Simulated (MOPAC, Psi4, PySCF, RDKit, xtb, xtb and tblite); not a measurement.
Conformational energy of SMILES c1(ccco1)-c1c(ccs1)C. Scanned: dihedral S5–C6–C7–O11; all other coordinates were relaxed at GFN2-xTB. Points at φ and −φ are mirror images.

Geometry of the scan point at -60° (Å):
```
19

C     -1.3396     1.6335     0.2569
C     -1.4402     0.1634     0.0181
C     -2.6764    -0.5201    -0.1020
C     -2.5333    -1.8505    -0.3178
S     -0.8840    -2.3247    -0.3825
C     -0.3722    -0.6861    -0.0892
C      1.0349    -0.3472    -0.0970
C      1.7230     0.5762    -0.8390
C      3.0641     0.5186    -0.3951
C      3.0922    -0.4218     0.5876
O      1.8730    -0.9457     0.7807
H     -2.0339     1.9351     1.0392
H     -0.3293     1.9074     0.5498
H     -1.5974     2.1799    -0.6504
H     -3.6293    -0.0269    -0.0266
H     -3.2974    -2.5916    -0.4428
H      1.3217     1.1972    -1.6133
H      3.8879     1.0978    -0.7587
H      3.8878    -0.7930     1.2028
```

Levels: GFN2-xTB (xtb and tblite); MMFF94 // GFN2-xTB (RDKit); PBE0/def2-SVP // GFN2-xTB (Psi4); PBE0-D3(BJ)/def2-SVP // GFN2-xTB (Psi4); PBE/def2-SVP // GFN2-xTB (Psi4); PBE-D3(BJ)/def2-SVP // GFN2-xTB (Psi4); UFF // GFN2-xTB (RDKit); AM1, restricted, heats of formation // GFN2-xTB (MOPAC); GFN1-xTB // GFN2-xTB (xtb); RKS-B3LYP/6-31G* = restricted B3LYP/6-31G*, spherical d, density fitting // GFN2-xTB (PySCF); RKS-B3LYP/LANL2DZ = PySCF 2.14.0 with restricted B3LYP/LANL2DZ, with its core potentials past Ne // GFN2-xTB; RKS-B3LYP/6-311+G** = restricted B3LYP/6-311+G**, spherical d, density fitting // GFN2-xTB in PySCF 2.14.0; RHF/3-21G = restricted Hartree-Fock/3-21G, density fitting // GFN2-xTB (PySCF).

Least-squares fit of E(φ) = a0 + Σ (a_n cos nφ + b_n sin nφ), n = 1 to 4, to the 24 scan points, in kcal/mol above the lowest point of each profile (levels whose profile four harmonics don't fit are not listed):

```csv
method,a0,a1,b1,a2,b2,a3,b3,a4,b4,rms of fit
GFN2-xTB,2.37,0.26,0.00,-2.15,0.00,0.15,0.00,0.22,0.00,0.02
MMFF94,3.07,1.47,0.00,-1.76,0.00,0.23,0.00,0.41,0.00,0.06
PBE0/def2-SVP,1.73,-0.20,0.00,-1.68,0.00,-0.13,0.00,0.26,0.00,0.02
PBE0-D3(BJ)/def2-SVP,1.80,-0.23,0.00,-1.74,0.00,-0.12,0.00,0.28,0.00,0.02
PBE/def2-SVP,2.05,-0.22,0.00,-1.95,0.00,-0.14,0.00,0.26,0.00,0.02
PBE-D3(BJ)/def2-SVP,2.14,-0.26,0.00,-2.04,0.00,-0.12,0.00,0.28,0.00,0.02
UFF,3.84,0.80,0.00,-3.01,0.00,0.71,0.00,0.71,0.00,0.05
AM1,1.26,0.51,0.00,-0.75,0.00,0.06,0.00,0.12,0.00,0.07
GFN1-xTB,3.00,0.43,0.00,-2.55,0.00,0.22,0.00,0.22,0.00,0.02
RKS-B3LYP/6-31G*,1.64,-0.34,0.00,-1.49,0.00,-0.14,0.00,0.28,0.00,0.02
RKS-B3LYP/LANL2DZ,1.52,-0.05,0.00,-1.57,0.00,-0.19,0.00,0.25,0.00,0.03
RKS-B3LYP/6-311+G**,1.26,-0.29,0.00,-1.07,0.00,-0.20,0.00,0.24,0.00,0.03
RHF/3-21G,1.48,-0.01,0.00,-1.64,0.00,-0.05,0.00,0.19,0.00,0.03
```
